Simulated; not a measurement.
## One elementary step

Start structure (CH$_{5}$BF$_{3}$N, closed shell), relaxed at PBE0-D4/def2-TZVP:

```csv
atom,x (Å),y (Å),z (Å)
B1,-1.2364,0.2014,0.5250
F2,-1.6714,-1.0665,0.2362
F3,-1.5910,1.1367,-0.4130
F4,-1.4813,0.5911,1.8175
H5,0.7177,-0.5296,1.1667
N6,0.4176,0.1169,0.4420
C7,0.9350,-0.2945,-0.8727
H8,0.7736,1.0335,0.6995
H9,2.0245,-0.3338,-0.8756
H10,0.5858,0.4191,-1.6160
H11,0.5260,-1.2745,-1.1095
```

The step: BF₃ ([F][B]([F])[F]) + CH₅N ([CH3][NH2]) → CH₄BF₂N ([CH3][NH][B]([F])[F]) + HF; bonds formed: F2–H5; dative contacts that become bonds: B1–N6; bonds broken: B1–F2, H5–N6. Basis: def2-TZVPP and def2-QZVPP; cores frozen in the correlated methods. Extrapolation: Hartree–Fock as exp(−7.88 √X), correlation as X^−2.97. Energies below are by CCSD(T) at an estimated basis limit (MP2 extrapolated from triple and quadruple zeta, plus CCSD(T) − MP2 in triple zeta).

(1) What are the electronic barrier and the energy of the step, from the start structure to the end structure? (An estimate is asked for; the value comes from the calculation.)

The T1 diagnostic stays at or below 0.012.

## Answers

(1) The calculation gives: Barrier 177.9 kJ/mol; step energy 111.0 kJ/mol (uphill); reverse barrier, their difference, 66.9 kJ/mol. Barrier and step energy count from the start structure, the reverse barrier from the end structure.

The saddle point: One imaginary mode of 813i cm⁻¹.
```json
{"pair": "B1–N6", "start (Å)": "1.66", "saddle (Å)": "1.51", "end (Å)": "1.41"}
{"pair": "F2–H5", "start (Å)": "2.62", "saddle (Å)": "1.09", "end (Å)": "0.94"}
{"pair": "B1–F2", "start (Å)": "1.37", "saddle (Å)": "1.84", "end (Å)": "3.37"}
{"pair": "H5–N6", "start (Å)": "1.02", "saddle (Å)": "1.37", "end (Å)": "1.82"}
```

Zero-point energy (harmonic, PBE0-D4): ZPE is 214.3 kJ/mol at the start and 198.4 kJ/mol at the saddle, so the barrier goes from 177.9 to 162.0 kJ/mol.

The step is the kind of exchange with an N–H group that builds nitride films in atomic layer and chemical vapour deposition.

Labels in which every atom is bracketed show which atoms are joined, not bond orders.

For scale, one of the runs: CCSD(T)/def2-TZVPP, 256 basis functions, launched by `dft run in.yaml --threads 8 --pin off --events-out ev --progress --plain --max-ram 19148MiB`. The run took 2.4 min on 8 CPU threads of an Arm Neoverse V2 (shared host), with 6.7 GiB of host memory at its peak.
